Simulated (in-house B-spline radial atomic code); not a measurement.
The outermost shell (largest non-relativistic mean radius) with and without relativity; Dirac values are averaged over j. Computed with an all-electron radial atomic-structure program (B-spline basis): non-relativistic Hartree-Fock and Dirac-Hartree-Fock, averages of the configuration (point nuclei without relativity, finite nuclei with it).

For ions that NIST doesn't list, the configuration is carried over from the isoelectronic series.

```tsv
ion	configuration	outermost shell	radius non-relativistic (bohr)	radius Dirac (bohr)	radius change (%)	level non-relativistic (eV)	level Dirac (eV)	spin-orbit splitting (eV)
C2+	[He] 2s2	2s	1.3719	1.3713	-0.049719	-46.097	-46.118	-
Al2+	[Ne] 3s1	3s	2.2362	2.2321	-0.18522	-28.056	-28.107	-
Sc2+	[Ar] 3d1	3d	1.5436	1.552	0.54778	-24.612	-24.453	0.02478
Zn2+	[Ar] 3d10	3d	0.85906	0.86298	0.45624	-41.740	-41.398	0.43339
Ge2+	[Ar] 3d10 4s2	4s	2.0287	1.9996	-1.4349	-31.963	-32.457	-
Rh2+	[Kr] 4d7	4d	1.4199	1.4325	0.8817	-32.686	-32.188	0.46307
Ag2+	[Kr] 4d9	4d	1.287	1.2974	0.81033	-36.680	-36.11	0.6753
Sn2+	[Kr] 4d10 5s2	5s	2.3674	2.2828	-3.572	-27.651	-28.791	-
Ce2+	[Xe] 4f2	5p	1.8384	1.8054	-1.7908	-37.918	-38.577	2.7761
Er2+	[Xe] 4f12	5p	1.5575	1.5012	-3.6102	-44.931	-46.962	5.7
Pb2+	[Xe] 4f14 5d10 6s2	6s	2.5062	2.2338	-10.869	-26.317	-30.173	-
Es2+	[Rn] 5f11	6p	1.7511	1.6098	-8.0697	-41.071	-46.686	15.402
Fl2+	[Rn] 5f14 6d10 7s2	7s	2.7728	2.1077	-23.987	-23.869	-34.257	-
```

Run times: 26 timed runs behind this took 0.02 to 2.2 s of wall time each (median 0.26 s), on one thread (processor not recorded).
